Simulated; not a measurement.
Values are calculated unless marked as measured or tabulated.
Ionisation ladder of fermium, from Fm XXIII to Fm XLIV. Each ion is in the ground configuration listed by NIST, and IE = E(next ion) - E(this ion). Code: a radial shooting solver on a logarithmic mesh with Libxc functionals. Model: non-relativistic Kohn-Sham, TPSS, spin-polarised, spherical densities, point nucleus; open shells are filled with parallel spins first (spin-orbit coupling, left out, can overturn this in heavy ions); meta-GGA in the generalised Kohn-Sham scheme; relativity is left out, which matters for an element this heavy.

species              configuration  E (hartree)  IE, Delta-SCF (eV)  -e(HOMO) (eV)     HOMO  <r> HOMO (bohr)  IE, NIST (eV)    kind  error (eV)
Fm XXIII            [Xe] 4f14 5d10  -31126.6586              626.56         610.67       5d            0.686            616  theory       +10.6
Fm XXIV              [Xe] 4f14 5d9  -31103.6330              658.53         642.50  5d down            0.680            647  theory       +11.5
Fm XXV               [Xe] 4f14 5d8  -31079.4326              690.75         674.60  5d down            0.675            680  theory       +10.8
Fm XXVI              [Xe] 4f14 5d7  -31054.0479              723.20         706.94  5d down            0.670            716  theory        +7.2
Fm XXVII             [Xe] 4f14 5d6  -31027.4709              755.83         739.49  5d down            0.664            749  theory        +6.8
Fm XXVIII            [Xe] 4f14 5d5  -30999.6948              798.11         781.20    5d up            0.659            782  theory       +16.1
Fm XXIX              [Xe] 4f14 5d4  -30970.3650              832.08         815.05    5d up            0.654            837  theory        -4.9
Fm XXX               [Xe] 4f14 5d3  -30939.7865              866.29         849.15    5d up            0.649            871  theory        -4.7
Fm XXXI              [Xe] 4f14 5d2  -30907.9510              900.69         883.46    5d up            0.644            909  theory        -8.3
Fm XXXII             [Xe] 4f14 5d1  -30874.8514              935.23         917.94    5d up            0.639            944  theory        -8.8
Fm XXXIII                [Xe] 4f14  -30840.4822              1091.2         1073.5       5p            0.616           1110  theory       -18.8
Fm XXXIV    [Kr] 4d10 4f14 5s2 5p5  -30800.3795              1126.7         1109.0  5p down            0.612           1150  theory       -23.3
Fm XXXV     [Kr] 4d10 4f14 5s2 5p4  -30758.9747              1161.6         1144.3  5p down            0.608           1190  theory       -28.4
Fm XXXVI    [Kr] 4d10 4f14 5s2 5p3  -30716.2866              1207.4         1189.2    5p up            0.605           1230  theory       -22.6
Fm XXXVII   [Kr] 4d10 4f14 5s2 5p2  -30671.9146              1243.7         1225.6    5p up            0.602           1370  theory      -126.3
Fm XXXVIII  [Kr] 4d10 4f14 5s2 5p1  -30626.2091              1279.5         1261.7    5p up            0.598           1420  theory      -140.5
Fm XXXIX        [Kr] 4d10 4f14 5s2  -30579.1897              1383.3         1365.2       5s            0.587           1550  theory      -166.7
Fm XL           [Kr] 4d10 4f14 5s1  -30528.3555              1423.9         1405.6    5s up            0.584           1600  theory      -176.1
Fm XLI              [Kr] 4d10 4f14  -30476.0291              1943.9         1906.9       4f            0.288           1770  theory      +173.9
Fm XLII             [Kr] 4d10 4f13  -30404.5928              2018.5         1981.0  4f down            0.286           1850  theory      +168.5
Fm XLIII            [Kr] 4d10 4f12  -30330.4159              2093.9         2056.0  4f down            0.284           1940  theory      +153.9
Fm XLIV             [Kr] 4d10 4f11  -30253.4650              2170.3         2132.0  4f down            0.281           2030  theory      +140.3

Reference values: NIST Atomic Spectra Database (exp. = measured, semi-emp. = semi-empirical, theory = theoretical value adopted there). The ionisation energy per charge of the ion left behind rises most, in proportion, at Fm XLI ([Kr] 4d10 4f14), from 35.597 to 47.412 eV. Relativity is left out here, which matters for elements this heavy. Open shells are spherical and high-spin; term and fine-structure splittings are not resolved.

Cost: 23 timed runs behind this took 0.18 to 0.24 s of wall time each (median 0.22 s), on one thread (processor not recorded).
